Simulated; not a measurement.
All-electron atom: Pb+ in [Hg] 6p1 (the NIST ground configuration). Calculated with a radial shooting solver on a logarithmic mesh with Libxc functionals: Dirac Kohn-Sham, BP86, spin-unpolarised, spherical densities, point nucleus; open shells fill j = l - 1/2 first.

Normalised radial functions P(r) = r R(r) (large component), r in bohr:

r,4f7/2,6p3/2
0.003332,0.0000,0.0044
0.003879,0.0000,0.0057
0.004552,0.0000,0.0075
0.005299,0.0000,0.0098
0.006169,0.0000,0.0126
0.007239,0.0000,0.0163
0.008427,0.0001,0.0207
0.009811,0.0001,0.0261
0.01142,0.0003,0.0325
0.0134,0.0005,0.0404
0.0156,0.0008,0.0490
0.01816,0.0014,0.0583
0.02132,0.0025,0.0684
0.02482,0.0042,0.0775
0.02889,0.0072,0.0849
0.03363,0.0120,0.0890
0.03947,0.0203,0.0876
0.04595,0.0330,0.0789
0.05349,0.0527,0.0611
0.06277,0.0847,0.0319
0.07307,0.1300,-0.0047
0.08507,0.1948,-0.0463
0.09904,0.2842,-0.0863
0.1162,0.4098,-0.1167
0.1353,0.5608,-0.1240
0.1575,0.7401,-0.1026
0.1848,0.9492,-0.0473
0.2152,1.1499,0.0278
0.2505,1.3294,0.1066
0.2916,1.4619,0.1646
0.3422,1.5247,0.1778
0.3984,1.4977,0.1320
0.4638,1.3875,0.0350
0.5443,1.1986,-0.0961
0.6336,0.9766,-0.2110
0.7377,0.7432,-0.2797
0.8588,0.5252,-0.2767
1.008,0.3339,-0.1895
1.173,0.1982,-0.0416
1.366,0.1067,0.1410
1.603,0.0495,0.3346
1.866,0.0211,0.4896
2.172,0.0079,0.5950
2.529,0.0025,0.6398
2.968,0.0006,0.6205
3.455,0.0001,0.5484
4.022,0.0000,0.4411
4.72,0.0000,0.3146
5.494,0.0000,0.2046
6.396,0.0000,0.1193
7.446,0.0000,0.0615
8.738,0.0000,0.0262
10.17,0.0000,0.0097

4f7/2: eigenvalue -137.58 eV, 0 radial nodes, <r> = 0.457 bohr, 90 % of the charge inside 0.726 bohr. 6p3/2 (empty): eigenvalue -9.257 eV, 4 radial nodes at r = 0.0718, 0.204, 0.485, 1.22 bohr, <r> = 3.10 bohr, 90 % of the charge inside 4.59 bohr.

Run time: the calculation behind this took 0.19 s of wall time on one thread of Arm Neoverse V2. The host was shared, so the time is rough.
